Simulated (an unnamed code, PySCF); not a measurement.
Reaction 2 R1 → P1 + P2, each structure at its B3LYP-D3(BJ)/def2-TZVP stationary point, reached from a drawn start (curvature not checked).
P1: Br4Ti (SMILES [Br][Ti]([Br])([Br])[Br]), charge 0, multiplicity 1.
R1, Br3Ti (SMILES [Br][Ti]([Br])[Br]) (charge 0, multiplicity 2, Z-matrix in Å and degrees):
```
Ti
Br 1 2.3538
Br 1 2.3539 2 119.95
Br 1 2.3540 2 119.99 3 -179.94
```
P2, Br2Ti (SMILES [Br][Ti][Br]) (charge 0, multiplicity 3, Z-matrix in Å and degrees):
```
Ti
Br 1 2.4031
Br 1 2.4031 2 179.98
```

P less R. No zero-point or thermal terms; singlets are restricted closed shells; open shells are unrestricted; no spin–orbit coupling. The spin states of the d-block species are the ones drawn and need not be the lowest.

Codes used: unnamed code (Gaussian basis) for Hartree–Fock, density functionals and correlated methods; PySCF for the D3/D4 terms. Each number belongs to the level named beside it.

One of these levels gives 15.56 kcal/mol for the reaction energy. Which?
A. wB97X-V/def2-TZVPP
B. HF/def2-TZVPP
C. PBE-D4/def2-TZVPP
D. B3LYP/def2-TZVPP

D, B3LYP/def2-TZVPP. The others give 35.90 (HF/def2-TZVPP), 10.84 (PBE-D4/def2-TZVPP), 17.74 (wB97X-V/def2-TZVPP)

The unnamed code is an electronic-structure program.
